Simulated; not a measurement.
`[NH2][Al]([Cl])[CH2][SiH3]` + H₂ → `[NH2][AlH][CH2][SiH3]` + HCl  (hydrogenolysis of the Al–Cl bond)

Program: an electronic-structure code. Geometries: PBE0-D4/def2-TZVP. ΔE: electronic, gas phase. CBS: MP2 limit from def2 TZ/QZ plus the TZ coupled-cluster correction, frozen cores. This one scheme is used for every species. DFT in def2-TZVPP. B3LYP here is the variant with VWN-RPA as its local correlation; programs differ in this. One conformer a species, not always the lowest.

`[NH2][Al]([Cl])[CH2][SiH3]`:

Cartesian coordinates in Å:
```
N -1.621 0.005 1.527
Al 0.106 -0.279 1.368
Cl 1.247 -0.211 3.133
C 0.932 -0.628 -0.349
Si 0.379 0.531 -1.701
H -2.098 0.185 2.395
H -2.268 0.025 0.755
H 0.682 -1.653 -0.650
H 2.020 -0.582 -0.243
H 0.697 1.940 -1.340
H 1.020 0.234 -3.012
H -1.097 0.433 -1.884
```

H₂:

Z-matrix (Å, degrees):
```
H
H 1 0.746
```

`[NH2][AlH][CH2][SiH3]`:

Z-matrix (Å, degrees):
```
C
Al 1 1.952
Si 1 1.861 2 113.9
H 1 1.097 2 108.5 3 -120.4
H 1 1.095 2 109.6 3 123.2
N 2 1.767 1 118.2 3 47.6
H 2 1.585 1 124.0 3 -132.1
H 3 1.490 1 113.2 2 179.1
H 3 1.490 1 110.2 2 -60.5
H 3 1.490 1 110.6 2 58.3
H 6 1.007 2 125.1 1 -1.6
H 6 1.007 2 124.7 1 179.6
```

HCl:

Z-matrix (Å, degrees):
```
Cl
H 1 1.279
```

```json
{"level": "PBE-D4", "ΔE (kJ/mol)": "147.4", "difference from CCSD(T)/CBS": "-5.5"}
{"level": "r2SCAN-D4", "ΔE (kJ/mol)": "157.6", "difference from CCSD(T)/CBS": "4.7"}
{"level": "B3LYP-D4", "ΔE (kJ/mol)": "150.5", "difference from CCSD(T)/CBS": "-2.4"}
{"level": "ωB97X-V", "ΔE (kJ/mol)": "149.1", "difference from CCSD(T)/CBS": "-3.8"}
{"level": "r2SCAN", "ΔE (kJ/mol)": "156.5", "difference from CCSD(T)/CBS": "3.6"}
{"level": "PBE0", "ΔE (kJ/mol)": "145.5", "difference from CCSD(T)/CBS": "-7.4"}
{"level": "B3LYP", "ΔE (kJ/mol)": "144.2", "difference from CCSD(T)/CBS": "-8.7"}
{"level": "HF/def2-TZVPP", "ΔE (kJ/mol)": "144.5", "difference from CCSD(T)/CBS": "-8.4"}
{"level": "MP2/def2-TZVPP", "ΔE (kJ/mol)": "158.1", "difference from CCSD(T)/CBS": "5.2"}
{"level": "SCS-MP2/def2-TZVPP", "ΔE (kJ/mol)": "151.7", "difference from CCSD(T)/CBS": "-1.2"}
{"level": "CCSD/def2-TZVPP", "ΔE (kJ/mol)": "145.9", "difference from CCSD(T)/CBS": "-7.0"}
{"level": "CCSD(T)/def2-TZVPP", "ΔE (kJ/mol)": "148.4", "difference from CCSD(T)/CBS": "-4.5"}
{"level": "MP2/def2-QZVPP", "ΔE (kJ/mol)": "160.5", "difference from CCSD(T)/CBS": "7.6"}
{"level": "SCS-MP2/def2-QZVPP", "ΔE (kJ/mol)": "154.5", "difference from CCSD(T)/CBS": "1.6"}
{"level": "HF/CBS(def2)", "ΔE (kJ/mol)": "144.1", "difference from CCSD(T)/CBS": "-8.8"}
{"level": "MP2/CBS(def2)", "ΔE (kJ/mol)": "162.6", "difference from CCSD(T)/CBS": "9.7"}
{"level": "CCSD(T)/CBS", "ΔE (kJ/mol)": "152.9", "difference from CCSD(T)/CBS": "0"}
```

Largest T1 diagnostic among the species: 0.011.

In def2-TZVPP, CCSD(T) changes the Hartree–Fock value by +3.9 kJ/mol (the triples alone add +2.5 kJ/mol) and MP2 changes it by +13.6 kJ/mol. The D4 term adds +6.3 kJ/mol with B3LYP and +3.6 kJ/mol with PBE0; it sums over pairs of atoms, weighted by their polarisabilities, and B3LYP, whose exchange is more repulsive, gets the larger term.

CCSD(T)/CBS has its own doubt, a few kJ/mol and more with outer-core shells, so smaller differences from it don't rank the levels.

Wall times of runs on species here (2 to 12 atoms): CCSD(T)/def2-QZVPP single point (2 runs), 0.15 to 0.95 s each on 2 threads; PBE-D4/def2-TZVPP single point (4 runs), 0.1 to 3.6 s each on 2 to 4 threads; r2SCAN-D4/def2-TZVPP single point (4 runs), 0.2 to 7.5 s each on 2 to 4 threads; B3LYP-D4/def2-TZVPP single point (4 runs), 0.1 to 8 s each on 2 to 4 threads; PBE0-D4/def2-TZVP relaxation (4 runs), 0.15 s to 1.9 min each on 2 to 4 threads; CCSD(T)/def2-TZVPP single point (4 runs), 0.1 s to 4.2 min each on 2 to 4 threads. They ran on Arm Neoverse V1 or virtual AMD Turin (where recorded). Some hosts were shared, so the times are rough. The program was a development build.
